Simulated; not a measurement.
Values are calculated unless marked as measured or tabulated.
Coulomb parameter of the 5f shell of the nobelium ion No3+ in the model configuration [Rn] 5f11 6d2, as a second difference U = [E(n + 0.5) + E(n - 0.5) - 2 E(n)] / (0.5)^2 with all orbitals relaxed. "Bare": the charge of the atom changes with n. "Screened": the 6d shell takes up the change at fixed total charge, which measures U(5f,5f) + U(6d,6d) - 2 U(5f,6d). Level of theory: scalar-relativistic Kohn-Sham, PBE, spin-unpolarised, spherical densities, point nucleus (a radial shooting solver on a logarithmic mesh with Libxc functionals).

case	configuration	E - E(n) (eV)
start	[Rn] 5f11 6d2	0.000
bare +0.5	[Rn] 5f11.5 6d2	-21.519
bare -0.5	[Rn] 5f10.5 6d2	25.778
screened +0.5	[Rn] 5f11.5 6d1.5	-9.633
screened -0.5	[Rn] 5f10.5 6d2.5	10.559

U(bare) = 17.035 eV, U(screened by 6d) = 3.704 eV, against the Slater integral F0(5f,5f) = 25.791 eV with frozen orbitals.

Time and hardware: 5 timed runs behind this took 0.2 s of wall time each, on one thread (processor not recorded).
